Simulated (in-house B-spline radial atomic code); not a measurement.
Inner levels of protactinium as electrons are removed. A shift is the extra binding of the orbital against the neutral atom ([Rn] 5f2 6d1 7s2). The density at the nucleus is averaged over the nuclear charge. Computed with a radial B-spline atomic code at the basis-set limit: Dirac-Hartree-Fock, average of the configuration, finite nuclei.

| ion | configuration | shift of 2p1/2 (eV) | shift of 3d5/2 (eV) | shift of 3s1/2 (eV) | radius of 2p1/2 (bohr) | radius of 3d5/2 (bohr) | radius of 3s1/2 (bohr) | Σ<r²> (bohr²) | change of density at nucleus (bohr⁻³) |
| --- | --- | --- | --- | --- | --- | --- | --- | --- | --- |
| Pa53+ | [Kr] 4d2 | 2836.95 | 2728.86 | 2726.91 | 0.046628 | 0.13937 | 0.14754 | 1.5329 | 3526.97 |
| Pa54+ | [Kr] 4d1 | 2941.95 | 2822.8 | 2820.3 | 0.046621 | 0.13918 | 0.14741 | 1.414 | 4587.75 |
| Pa55+ | [Ar] 3d10 4s2 4p6 | 3048.11 | 2917.63 | 2914.56 | 0.046614 | 0.13899 | 0.14728 | 1.2976 | 5666.87 |
| Pa56+ | [Ar] 3d10 4s2 4p5 | 3155.84 | 3012.57 | 3008.23 | 0.046606 | 0.1388 | 0.14716 | 1.1832 | 5885.62 |
| Pa57+ | [Ar] 3d10 4s2 4p4 | 3264.53 | 3108.21 | 3102.57 | 0.046597 | 0.13861 | 0.14704 | 1.0706 | 6100.47 |
| Pa58+ | [Ar] 3d10 4s2 4p3 | 3374.17 | 3204.55 | 3197.59 | 0.046587 | 0.13841 | 0.14692 | 0.95987 | 6311.15 |
| Pa59+ | [Ar] 3d10 4s2 4p2 | 3484.76 | 3301.59 | 3293.28 | 0.046577 | 0.13822 | 0.1468 | 0.85089 | 6517.64 |
| Pa60+ | [Ar] 3d10 4s2 4p1 | 3596.29 | 3399.33 | 3389.64 | 0.046567 | 0.13802 | 0.14667 | 0.74366 | 6719.49 |
| Pa61+ | [Ar] 3d10 4s2 | 3708.77 | 3497.77 | 3486.66 | 0.046556 | 0.13782 | 0.14655 | 0.63813 | 6916.45 |
| Pa62+ | [Ar] 3d10 4s1 | 3823.78 | 3599.02 | 3583.72 | 0.046545 | 0.13762 | 0.14656 | 0.54129 | -21100.3 |
| Pa63+ | [Ar] 3d10 | 3939.67 | 3700.92 | 3681.37 | 0.046533 | 0.13741 | 0.14646 | 0.44583 | -49649.2 |
| Pa64+ | [Ar] 3d9 | 4150.82 | 3869.67 | 3839.96 | 0.046506 | 0.13655 | 0.14593 | 0.42026 | -47402 |
| Pa65+ | [Ar] 3d8 | 4364.21 | 4039.99 | 3999.78 | 0.046478 | 0.13571 | 0.1454 | 0.39529 | -45117 |
| Pa66+ | [Ar] 3d7 | 4579.85 | 4211.88 | 4160.85 | 0.046449 | 0.13488 | 0.14487 | 0.37092 | -42794.7 |
| Pa67+ | [Ar] 3d6 | 4797.72 | 4385.34 | 4323.15 | 0.04642 | 0.13406 | 0.14435 | 0.34713 | -40434.5 |
| Pa68+ | [Ar] 3d5 | 5017.83 | 4560.36 | 4486.7 | 0.04639 | 0.13326 | 0.14382 | 0.32389 | -38036.6 |
| Pa69+ | [Ar] 3d4 | 5240.17 | 4736.94 | 4651.47 | 0.046359 | 0.13246 | 0.1433 | 0.30119 | -35600.8 |
| Pa70+ | [Ar] 3d3 | 5464.74 | 4915.09 | 4817.48 | 0.046327 | 0.13167 | 0.14278 | 0.27903 | -33126.9 |

Run times: 19 timed runs behind this needed 0.34 to 2.4 s of wall time each (median 0.59 s), on one thread (processor not recorded).
